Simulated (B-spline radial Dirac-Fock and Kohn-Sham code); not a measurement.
## The K-LL Auger spectrum of Bh³¹⁺

System: bohrium as Bh³¹⁺ in the configuration 1s2 2s2 2p6 3s2 3p6 3d10 4s2 4p6 4d10 4f14 5s2 5p6 5d8 (predicted ground configuration).

Model: Dirac-Fock energy differences between relaxed states, corrected for Breit and QED terms. Program: a radial finite-basis atomic code. The two-hole levels come from diagonalising the Coulomb interaction among the jj configurations; intensities are independent-particle Coulomb rates. Kinetic energies are from the vacuum level. The model has no electron correlation. Open outer shells are spectators and are not coupled to the holes. The rates lack the Breit term, which in heavy atoms raises K-L1L1 and K-L1L2. Labels follow the leading weight; the literature often keeps the label of the LS limit.

```csv
kinetic energy (eV),J,leading jj holes (weight),leading LS term (weight)
99872.4,0,L1L1 (1.00),¹S0 (1.00)
100913.3,1,L1L2 (1.00),³P1 (0.66)
100979.0,0,L1L2 (1.00),³P0 (1.00)
101807.7,0,L2L2 (1.00),³P0 (0.66)
109206.3,1,L1L3 (1.00),¹P1 (0.66)
109342.3,2,L1L3 (1.00),³P2 (1.00)
110243.2,2,L2L3 (1.00),¹D2 (0.67)
110279.6,1,L2L3 (1.00),³P1 (1.00)
118522.5,0,L3L3 (1.00),¹S0 (0.66)
118601.3,2,L3L3 (1.00),³P2 (0.67)
```

The intensity is shared as follows: 100913.3 eV 31.1 %, 110243.2 eV 23.0 %, 99872.4 eV 19.9 %, 109206.3 eV 8.2 %, 100979.0 eV 6.8 %, 118601.3 eV 5.2 %, 109342.3 eV 3.1 %, 101807.7 eV 2.1 %, 118522.5 eV 0.4 %, 110279.6 eV 0.3 %.

The strongest line, by its leading LS label ³P1, lies at 100913.3 eV. The mean weight of the leading component is 1.00 in jj and 0.80 in LS coupling, so jj labels describe these levels better.

Values without a named source are computed, but for edge energies of neutral atoms, which are taken from tables.
